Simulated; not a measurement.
All-electron atom: Cf8+ in [Rn] 5f4.

Calculated with a radial shooting solver on a logarithmic mesh with Libxc functionals: scalar-relativistic Kohn-Sham, LB94 model potential, spin-polarised, spherical densities, finite nucleus; open shells are filled with parallel spins first (spin-orbit coupling, left out, can overturn this in heavy ions); Fermi nuclear charge, rms radius 5.84 fm (estimated from 0.836 A^(1/3) + 0.57 fm).

Energy parts (eV):
kinetic: 1084901.65
electron-nucleus: -2284565.89
Hartree: 318730.68
(The LB94 potential has no energy functional, so no total or exchange-correlation energy is given.)

Orbitals (lengths in bohr, moments of r in powers of bohr; r(max) is where P^2 peaks; r(90%) holds 90 % of the orbital's charge):
orbital  occ.  eigenvalue (eV)  r(90%)   <1/r>    r(max)      <r^2>
1s down     1        -136032.8  0.0231   138.2  0.007204  0.0002173
1s up       1        -136032.8  0.0231   138.2  0.007204  0.0002173
2s down     1        -26210.17  0.0813   32.62   0.04365   0.003217
2s up       1        -26210.14  0.0813   32.62   0.04365   0.003217
2p down     3        -21294.16  0.0807   26.25   0.03803   0.002981
2p up       3        -21294.14  0.0807   26.25   0.03803   0.002981
3s up       1        -6865.134   0.197   11.94    0.1241    0.02063
3s down     1        -6864.941   0.197   11.94    0.1241    0.02063
3p up       3        -5520.847   0.209   10.18    0.1285    0.02270
3p down     3        -5520.593   0.209   10.18    0.1285    0.02270
3d up       5        -4462.970   0.197   9.371    0.1054    0.01901
3d down     5        -4462.807   0.197   9.371    0.1054    0.01901
4s up       1        -1918.699   0.413   5.224    0.2757    0.09413
4s down     1        -1918.141   0.413   5.222    0.2757    0.09417
4p up       3        -1481.929   0.452   4.517    0.2979     0.1117
4p down     3        -1481.564   0.452   4.515    0.2979     0.1118
4d up       5        -1079.762   0.478   4.083    0.3005     0.1207
4d down     5        -1079.451   0.478   4.081    0.3006     0.1208
4f up       7        -668.0751   0.483   3.754    0.2573     0.1149
4f down     7        -667.6465   0.483   3.752    0.2574     0.1150
5s up       1        -545.7701   0.824   2.433    0.5609     0.3828
5s down     1        -545.6755   0.823   2.437    0.5606     0.3818
5p up       3        -404.3217   0.936   2.078    0.6268     0.4889
5p down     3        -403.7473   0.934   2.084    0.6262     0.4867
5d up       5        -266.0602    1.09   1.763    0.6979     0.6438
5d down     5        -264.9086    1.08   1.771    0.6964     0.6392
6s up       1        -181.0300    1.67   1.129     1.131      1.578
6s down     1        -178.5952    1.67   1.127     1.130      1.585
6p up       3        -140.0454    1.96  0.9403     1.318      2.169
6p down     3        -137.9368    1.97  0.9334     1.322      2.194
5f up       4        -135.5637    1.44   1.347    0.8215      1.061
5f down     0        -133.7159    1.44   1.355    0.8165      1.054

The highest occupied level is 5f up at -135.56 eV. Spin moment in Bohr magnetons: 4.

Time and hardware: the calculation behind this took 0.41 s (wall time) on one thread (processor not recorded).
